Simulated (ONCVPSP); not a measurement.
**Cutoff test, astatine, ONCV**

At, optimised norm-conserving Vanderbilt (ONCV), made with ONCVPSP 4.0.1 (PBE, scalar-relativistic). Core [Kr] 4d10 4f14, reference 5s2 5p6 5d10 6s2 6p4 (charge +1). Waves: 5s+6s: rc 1.40 bohr, ncon 4, nbas 9, qcut 7.5 1/bohr, 2 projectors; 5p+6p: rc 1.75 bohr, ncon 4, nbas 8, qcut 7.1 1/bohr, 2 projectors; 5d: rc 1.05 bohr, ncon 4, nbas 7, qcut 9.9 1/bohr, 1 projector. Local part: polynomial inside 0.65 bohr (lpopt 5, dvloc0 1 Ha). Core correction: none.

Task: For each optimised wave give the share of its norm inside rc, the residual kinetic energy above qcut (Ha) and the cutoffs (Ha) for errors of 10, 1, 0.1 and 0.01 mHa per electron.

Result:

```json
{"wave": "5s", "norm inside rc": "0.982", "residual KE": "1.2e-04", "10 mHa": "15.3", "1 mHa": "22.9", "0.1 mHa": "31.2", "0.01 mHa": "119.4"}
{"wave": "6s", "norm inside rc": "0.181", "residual KE": "5.2e-04", "10 mHa": "18.3", "1 mHa": "26.0", "0.1 mHa": "70.3", "0.01 mHa": "153.5"}
{"wave": "5p", "norm inside rc": "0.990", "residual KE": "2.2e-05", "10 mHa": "16.8", "1 mHa": "20.4", "0.1 mHa": "23.3", "0.01 mHa": "32.0"}
{"wave": "6p", "norm inside rc": "0.181", "residual KE": "7.4e-06", "10 mHa": "14.8", "1 mHa": "18.9", "0.1 mHa": "22.1", "0.01 mHa": "25.3"}
{"wave": "5d", "norm inside rc": "0.476", "residual KE": "3.7e-04", "10 mHa": "23.2", "1 mHa": "41.2", "0.1 mHa": "85.4", "0.01 mHa": "147.1"}
```

The occupied waves need 41 Ha and 85 Ha for 1 and 0.1 mHa. Note: ghosts flagged at negative energy: s at -454.1 eV, p at -12.2 eV; no localised positive-energy state flagged. A true bound ghost makes a file unfit for plane-wave use. 2 of 4 tests not solved or not reliable.

Timing: the ONCVPSP run behind this took 2.9 s on one thread (processor not recorded).
